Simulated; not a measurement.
The structure below was handed to an optimiser as a first guess. H6S2Si2 (intended: SMILES S[SiH2][SiH2]S), every atom displaced at random, sigma 0.10 A.

```xyz
10

S      2.2832     0.4948    -0.1338
Si     0.7795    -0.5906     0.6893
Si    -0.9906    -0.5670    -0.5591
S     -1.4643     1.4454    -1.1806
H      1.8715     1.6881    -0.5295
H      0.6048    -0.0138     1.8227
H      1.3418    -1.7934     1.3194
H     -2.1672    -1.1850     0.1875
H     -0.6868    -1.3679    -1.7984
H     -1.5721     1.8896     0.1824
```
Charge 0, spin multiplicity 1.

Q: Where does a relaxation with PBE0/def2-TZVP, restricted as run take it?

A: After 8 energy evaluations the energy has fallen by 139.9 kJ/mol and the intended bonds are there. The end point (C1): minimum.

Final geometry:
Distances (Å): S1–Si2 2.139, S1–H5 1.347, Si2–Si3 2.342, Si2–H6 1.490, Si2–H7 1.486, Si3–S4 2.151, Si3–H8 1.489, Si3–H9 1.485, S4–H10 1.344; angles (°): Si2–S1–H5 93.4, S1–Si2–Si3 108.0, S1–Si2–H6 112.2, S1–Si2–H7 106.2, Si3–Si2–H6 109.3, Si3–Si2–H7 112.9, H6–Si2–H7 108.3, Si2–Si3–S4 108.6, Si2–Si3–H8 112.5, Si2–Si3–H9 111.0, S4–Si3–H8 110.8, S4–Si3–H9 104.1, H8–Si3–H9 109.4, Si3–S4–H10 94.9.

Bonds are judged by distance (1.2 times the sum of covalent radii, 1.32 for bridging hydrogen, 1.5 where pieces are held stiffly; atoms across a flat four-ring of two O, N, S or halogen bridges, and doubly bridged s-block atoms, are not joined).
